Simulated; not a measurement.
Problem. Charge is removed step by step from the 5s down level of Ac16+, starting from [Kr] 4d10 4f14 5s(up 1, down 1) 5p6 5d5. All-electron calculation, scalar-relativistic Kohn-Sham, PBE, spin-polarised, spherical densities, finite nucleus; open shells are filled with parallel spins first (spin-orbit coupling, left out, can overturn this in heavy ions); Fermi nuclear charge, rms radius 5.6697 fm. Program: a radial shooting solver on a logarithmic mesh with Libxc functionals. At the starting occupation the eigenvalue is -540.59 eV. Estimate the energy to remove one whole electron from this level, the eigenvalue at the end, and how far E(n) bends from a straight line.

Solution. Delta-SCF 555.13 eV; final eigenvalue -570.49 eV; the deviation from the straight line is -3.736 eV at 0.5 electron removed, the largest on the grid computed. Slater's transition state (half an electron removed) gives 555.51 eV. Integrating minus the eigenvalue over the occupation (Janak's theorem) gives 555.52 eV. In this scalar-relativistic scheme the density is built from large components alone, so the theorem holds only approximately. The mean slope of the eigenvalue, de/dn, is 29.9 eV per electron.

Run times: 9 timed runs behind this needed 0.19 to 0.22 s of wall time each (median 0.2 s), on one thread (processor not recorded).
